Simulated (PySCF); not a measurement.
C₈H₁₀OSi₂.
Bonds: Si1–O2, O2–C3, C3–C4 (aromatic), C4–C5 (aromatic), C5–C6 (aromatic), C6–C7 (aromatic), C7–C8 (aromatic), C8–C9, C9–C10 (double), C10–Si11, C3–C8 (aromatic), C7–Si11. Hydrogens: H12, H13, H14 on Si1; H15 on C4; H16 on C5; H17 on C6; H18 on C9; H19 on C10; H20, H21 on Si11.

Method used: PBE0-D3(BJ)/def2-SVP geometry optimisation, gas phase in PySCF.

**Question.** What internal coordinates does the optimisation give?

**Answer.** 
```
                     bond  length (Å)     order
                   Si1–O2       1.679    single
                    O2–C3       1.352    single
                    C3–C4       1.400  aromatic
                    C4–C5       1.393  aromatic
                    C5–C6       1.398  aromatic
                    C6–C7       1.391  aromatic
                    C7–C8       1.413  aromatic
                    C8–C9       1.472    single
                   C9=C10       1.351    double
                 C10–Si11       1.870    single
                    C3–C8       1.402  aromatic
                  C7–Si11       1.884    single
Si1–H12, Si1–H13, Si1–H14       1.490    single
                   C4–H15       1.094    single
                   C5–H16       1.093    single
                   C6–H17       1.093    single
                   C9–H18       1.094    single
                  C10–H19       1.092    single
       Si11–H20, Si11–H21       1.496    single
```

Bonds in one row agree within 0.01 Å and their mean is given. Orders are formal, as drawn. A selection of angles:
```
      angle  degrees
  Si1–O2–C3    129.1
   O2–C3–C4    122.7
   O2–C3–C8    118.1
   C4–C3–C8    119.2
   C3–C4–C5    120.5
   C4–C5–C6    120.6
   C5–C6–C7    119.4
   C6–C7–C8    120.4
 C6–C7–Si11    133.3
 C8–C7–Si11    106.3
   C7–C8–C9    115.7
   C3–C8–C7    119.9
   C3–C8–C9    124.4
  C8–C9–C10    117.4
C9–C10–Si11    108.1
C7–Si11–C10     92.4
```

Dihedral angles: Si1–O2–C3–C4 -2° (synperiplanar); C7–C8–C9–C10 0° (synperiplanar); C8–C9–C10–Si11 0° (synperiplanar); C9–C10–Si11–C7 0° (synperiplanar); C6–C7–Si11–C10 180° (antiperiplanar).

The 6-membered ring C3–C4–C5–C6–C7–C8 has internal angles of 119.2° to 120.6° (sum 720°, against 720° for a flat polygon); it is planar, 0.00 Å rms from its mean plane, widest ring torsion 0°. The C–C distances run from 1.351 Å (C9=C10, drawn double) to 1.472 Å (C8–C9, drawn single), a spread of 0.121 Å. Of the pairs four or more bonds apart, Si1···H15 is among the closest relative to their van der Waals radii: 2.79 Å, 85 % of the sum of Bondi's values. The 11 heavy atoms lie in one plane (0.008 Å rms). The 5-membered ring C7–C8–C9–C10–Si11 has internal angles of 92.4° to 117.4° (sum 540°, against 540° for a flat polygon); it is planar, 0.00 Å rms from its mean plane, widest ring torsion 0°. Si11 (SiH2 silicon) has angles from 92.4° to 114.6°. Si1 (oxygen-bound silicon) is distorted tetrahedral (angles from 104.9° to 110.8°).

Stationary, but not proved a minimum. One conformer, not necessarily the lowest.

The PBE0-D3(BJ)/def2-SVP geometry optimisation behind this (21 atoms in its input) took 4 min (wall time) on one thread of Arm Neoverse V1, with a peak memory of 1.1 GiB. The host was shared with other jobs, which can slow a run.
